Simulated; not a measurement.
One change: `C[B](F)[GeH3]` becomes `C[B]([GeH3])[AlH][F]`.

PBE0-D4/def2-TZVP geometries, multiplicity 1. Each molecule was computed in one conformer, which needn't be the lowest.

Scalar relativity is left out up to krypton.

| property | `C[B](F)[GeH3]` |
| --- | --- |
| LUMO energy (PBE/def2-TZVPP) / eV | -2.08 |
| HOMO–LUMO gap (PBE0/def2-TZVPP) / eV | 6.78 |
| HOMO–LUMO gap (B3LYP/def2-TZVPP) / eV | 6.37 |
| HOMO energy (PBE/def2-TZVPP) / eV | -6.62 |
| HOMO energy (PBE0/def2-TZVPP) / eV | -7.89 |
| HOMO–LUMO gap (PBE/def2-TZVPP) / eV | 4.54 |

Task: What does the change do to each property? (Estimate.)

Result: the program gave:
```
                             property  `C[B]([GeH3])[AlH][F]`  shift
    LUMO energy (PBE/def2-TZVPP) / eV                   -3.32  -1.24
 HOMO–LUMO gap (PBE0/def2-TZVPP) / eV                    4.63  -2.15
HOMO–LUMO gap (B3LYP/def2-TZVPP) / eV                    4.31  -2.06
    HOMO energy (PBE/def2-TZVPP) / eV                   -5.92   0.70
   HOMO energy (PBE0/def2-TZVPP) / eV                   -7.03   0.86
  HOMO–LUMO gap (PBE/def2-TZVPP) / eV                    2.60  -1.94
```

With PBE0 the HOMO rises by 0.86 eV and the LUMO falls by 1.29 eV, so the gap narrows by about 2.15 eV. PBE moves the HOMO by 0.70 eV and ωB97M-V by 0.97 eV.

B3LYP here is the variant with VWN-RPA as its local correlation; programs differ in this.

Positive LUMOs are unbound, so they and the gaps depend on the basis.

Wall times of runs on species here (10 to 12 atoms): PBE0-D4/def2-TZVPP single point (2 runs), 1.2 to 6 s each; B97M-V/def2-TZVPP single point (2 runs), 3 to 15 s each; wB97M-V/def2-TZVPP single point (2 runs), 4 to 20 s each; PBE0-D4/def2-TZVP relaxation (2 runs), 9 to 54 s each; PBE0-D4/def2-TZVP vibrational analysis (2 runs), 53 s to 4.2 min each. They ran on 4 threads of AMD EPYC 9R45 or Arm Neoverse V1. The hosts were shared, and the program was a development build.
